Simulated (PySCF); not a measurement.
Some computed properties have been withheld. Give your best values.

Compound: ZrCpI3, C5H5I3Zr (singlet state).
SMILES: `[I][Zr+]1234([I])([I])<-[cH]5[cH]->1[cH]->2[cH-]->3[cH]->45`

```json
{"property": "rotational constants A, B, C", "level": "PBE0-D3(BJ)/def2-SVP", "value": "0.272, 0.271, 0.203 GHz"}
{"property": "dipole moment", "level": "B3LYP/def2-SVPD", "value": "4.01 D"}
{"property": "HOMO energy", "level": "B3LYP/def2-SVPD", "value": "-7.02 eV"}
{"property": "LUMO energy", "level": "B3LYP/def2-SVPD", "value": "-2.75 eV"}
{"property": "lowest singlet excitation", "level": "TDDFT B3LYP/def2-SVPD", "value": "3.31 eV (374 nm, f = 0.000)"}
{"property": "strongest line among the 10 lowest singlet transitions", "level": "TDDFT B3LYP/def2-SVPD", "value": "S8 at 3.88 eV (319 nm, f = 0.065)"}
{"property": "lowest triplet excitation (Tamm–Dancoff)", "level": "TDA B3LYP/def2-SVPD", "value": "3.17 eV"}
{"property": "static isotropic polarisability", "level": "B3LYP/def2-SVPD", "value": "?"}
{"property": "vertical ionisation energy", "level": "ΔSCF B3LYP/def2-SVPD", "value": "8.66 eV"}
{"property": "vertical electron affinity", "level": "ΔSCF B3LYP/def2-SVPD", "value": "1.36 eV"}
{"property": "13C chemical shifts (computed TMS as zero) by class", "level": "GIAO B3LYP/pcSseg-1 (def2-TZVP on I, def2-TZVP on Zr)", "value": "?"}
{"property": "1H chemical shifts (computed TMS as zero) by class", "level": "GIAO B3LYP/pcSseg-1 (def2-TZVP on I, def2-TZVP on Zr)", "value": "?"}
```

The electronic properties come from PySCF, for the isolated species, density fitting. Isolated species at its PBE0-D3(BJ)/def2-SVP geometry, gas phase. Atoms past krypton carry effective core potentials; spin–orbit coupling is left out. Atoms bound to Zr lack the heavy atom's spin–orbit term in their shielding, so their NMR values are less reliable. NMR classes are plain means over equivalent atoms (diastereotopic ones count apart unless rotation or inversion swaps them), as if these changed places fast; in this geometry the members of some classes differ.

**Question.** The static isotropic polarisability?

**Answer.** 206.0 au.

**Question.** The 1H chemical shifts (computed TMS as zero) by class?

**Answer.** 6.73 (5 H) ppm.

**Question.** Give the 13C chemical shifts (computed TMS as zero) by class.

**Answer.** 121.1 (5 C) ppm.

The 10 singlets span 3.31 to 4.17 eV, and their oscillator strengths add up to 0.17. The ΔSCF ionisation energy exceeds −ε(HOMO) by 1.64 eV with B3LYP; the lowest state found was started with its hole in HOMO−1. The polarisability is 30.53 Å³ as a volume (1 au = 0.148185 Å³). No computed singlet falls in the visible range (750 to 380 nm, 1.65 to 3.26 eV); S1 lies 0.05 eV above its blue end.

Run times: 3 timed runs behind this (inputs of 14 atoms) needed 5.2 to 35 min of wall time each, on one thread of Intel Xeon at 2.5 GHz. Among them: PBE0-D3(BJ)/def2-SVP geometry optimisation, 23 min; TDDFT B3LYP/def2-SVPD, 35 min. This isn't a like-for-like benchmark. The hosts were shared with other jobs, which can slow a run.
